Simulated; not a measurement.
**Abstraction of H: C2H4F2Si + C4H9 → C2H3F2Si + C4H10**

Gas-phase species: C2H4F2Si `C=C[SiH](F)F`, singlet; C4H9 (1-butyl radical) `[CH2]CCC`, doublet; C2H3F2Si `[H]/[C]=C\[SiH](F)F`, doublet; C4H10 (butane) `CCCC`, singlet. A radical takes H: the energy is the difference in strength between two C–H bonds in different surroundings.

Shapes, held fixed at every level: PBE0-D4/def2-TZVP. Flexible molecules stand in one conformer, not always the lowest. Programs: an electronic-structure code. The zero-point and thermal change to 298 K, harmonic and unscaled (PBE0-D4/def2-TZVP), is +2.7 kJ/mol.

| level | kind | ΔH(298 K) (kJ/mol) |
| --- | --- | --- |
| HF/def2-TZVPP | Hartree–Fock | +27.7 |
| r2SCAN-D4/def2-TZVPP | meta-GGA | +29.4 |
| BHLYP-D4/def2-TZVPP | global hybrid | +34.0 |
| PBE0-D4/def2-TZVPP | global hybrid | +29.4 |
| r2SCAN0-D4/def2-TZVPP | global hybrid | +31.0 |
| wB97M-V/def2-TZVPP | range-separated hybrid | +29.6 |
| wB97X-V/def2-TZVPP | range-separated hybrid | +29.2 |
| B2PLYP/def2-TZVPP | double hybrid | +29.8 |

B2PLYP/def2-TZVPP gives ΔH(298 K) = +29.8 kJ/mol; the levels span +27.7 to +34.0. The median of the levels is +29.5. No measured value is set beside it here. Spin contamination: C2H3F2Si (⟨S²⟩ up to 0.92). Open shells run unrestricted.

Time and hardware: 36 timed runs behind this (inputs of 8 to 14 atoms) needed 1.7 s to 10 min of wall time each (median 6.5 s), on 2 to 4 threads of Arm Neoverse V1 (where recorded), plus one NVIDIA H100 GPU for one of the runs. Some hosts and some GPUs were shared, so the times are rough. The program was a development build.
